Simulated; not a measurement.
Isolated molecules relaxed with PBE0-D4/def2-TZVP; ΔE leaves out vibrations. CCSD(T)/CBS adds triple-zeta CCSD(T) − MP2 to the extrapolated MP2 energy (def2 sets, frozen cores). Functionals use def2-TZVPP. One conformer a species, not always the lowest.

Consider the formal exchange of groups at the Si–H bond: `N[SiH](N)O` + `[SiH3]C1=NC1` → `N[Si](N)(O)[SiH3]` + `C1=NC1`.

`N[SiH](N)O`:

```xyz
10

N     0.212   -1.034    1.005
Si   -0.482    0.123   -0.051
N     0.702    1.342   -0.195
O    -0.961   -0.699   -1.398
H    -0.237   -1.925    1.137
H     0.669   -0.726    1.849
H    -1.731    0.809    0.357
H     1.671    1.121   -0.356
H     0.463    2.256   -0.543
H    -0.305   -1.267   -1.804
```

`[SiH3]C1=NC1`:

```xyz
9

Si    0.158    1.455    0.420
C    -0.181   -0.354    0.161
N    -0.740   -1.335    0.709
C    -0.084   -1.585   -0.620
H     1.629    1.646    0.410
H    -0.448    2.196   -0.713
H    -0.423    1.893    1.711
H     0.833   -2.167   -0.610
H    -0.743   -1.748   -1.468
```

`N[Si](N)(O)[SiH3]`:

Z-matrix (Å, degrees):
```
Si
N 1 1.709
O 1 1.651 2 118.7
N 1 1.719 2 103.8 3 117.8
Si 1 2.344 2 107.5 3 -116.0
H 2 1.006 1 121.6 3 75.1
H 2 1.008 1 121.2 3 -77.4
H 3 0.960 1 116.5 2 63.4
H 4 1.008 1 119.4 2 48.1
H 4 1.008 1 119.2 2 -170.2
H 5 1.491 1 110.2 2 -66.8
H 5 1.491 1 111.9 2 52.6
H 5 1.489 1 111.3 2 173.6
```

`C1=NC1`:

```xyz
6

C     0.503   -0.266    0.594
N    -0.265   -1.129    0.130
C    -0.339    0.287   -0.438
H     1.282   -0.180    1.341
H    -1.222    0.865   -0.181
H     0.040    0.423   -1.447
```

| level | ΔE (eV) |
| --- | --- |
| PBE-D4 | 0.13 |
| r2SCAN-D4 | 0.23 |
| ωB97X-V | 0.24 |
| B2PLYP | 0.32 |
| PBE0 | 0.19 |
| HF/def2-TZVPP | 0.40 |
| CCSD(T)/def2-TZVPP | 0.28 |
| HF/def2-QZVPP | 0.41 |

Task: What does CCSD(T)/CBS give? (Estimate.)

Result: The calculation gave: +0.27 eV. The listed levels differ from it by -0.14, -0.04, -0.03, 0.05, -0.08, 0.13, 0.01, 0.14 eV.

Largest T1 diagnostic among the species: 0.012.

From PBE to PBE0 (25 % exact exchange), in def2-TZVPP and without D4, ΔE moves by +0.03 eV. The D4 term adds −0.05 eV with B3LYP and −0.03 eV with PBE0; it sums over pairs of atoms, weighted by their polarisabilities, and B3LYP, whose exchange is more repulsive, gets the larger term.

B3LYP here is the variant with VWN-RPA as its local correlation; programs differ in this.

CCSD(T)/CBS has its own doubt, a few kJ/mol and more with outer-core shells, so smaller differences from it don't rank the levels.

Wall-clock times of runs on species here (6 to 13 atoms): PBE-D4/def2-TZVPP single point (4 runs), 1.1 to 3.4 s each on 2 threads, plus one NVIDIA H100 GPU for one of the runs; r2SCAN-D4/def2-TZVPP single point (4 runs), 2.2 to 6.5 s each on 2 threads, plus one NVIDIA H100 GPU for one of the runs; CCSD(T)/def2-TZVPP single point (4 runs), 3.5 s to 2.3 min each on 2 threads, plus one NVIDIA H100 GPU for one of the runs; PBE0-D4/def2-TZVP vibrational analysis (3 runs), 30 s to 2.7 min each on 2 threads. They ran on various AMD EPYC, Arm Neoverse and Intel Xeon processors (where recorded). Some hosts and some GPUs were shared with other jobs. The program was a development build.
